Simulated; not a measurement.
Correlation energies of C₃H₆BFSi, SMILES `C=C1[SiH2]CB1F` by basis set

Z-matrix (Å, degrees):
```
Si
C 1 1.879
B 1 2.374 2 41.2
C 1 1.895 2 82.4 3 7.2
H 1 1.489 2 117.6 3 123.5
H 1 1.488 2 114.3 3 -106.7
C 2 1.332 1 140.7 3 -178.3
F 3 1.325 1 169.5 2 -94.3
H 4 1.097 1 110.7 2 103.8
H 4 1.090 1 121.7 2 -128.1
H 7 1.088 2 122.9 1 -1.5
H 7 1.089 2 121.5 1 178.1
```

Charge 0, multiplicity 1. The geometry is a stationary point of PBE0-D4/def2-TZVP. Frozen core, restricted reference. CBS rows extrapolate triple and quadruple zeta; past MP2 they add the triple-zeta difference.

```tsv
basis	HF (Eh)	MP2 corr.	CCSD corr.	(T)	CCSD(T) total
def2-TZVPP	-530.28984	-0.94303	-0.98698	-0.04173	-531.31855
def2-QZVPP	-530.30921	-1.01284	–	–	–
CBS(def2)	-530.31188	-1.06454	-1.10849	as TZ	-531.46210
```

Wall-clock times of runs on this molecule (12 atoms): PBE0-D4/def2-TZVPP single point, 3.7 s; CCSD(T)/def2-TZVPP single point, 4.5 min. They ran on 4 threads of Arm Neoverse V1. The hosts were shared with other jobs. The program was a development build.
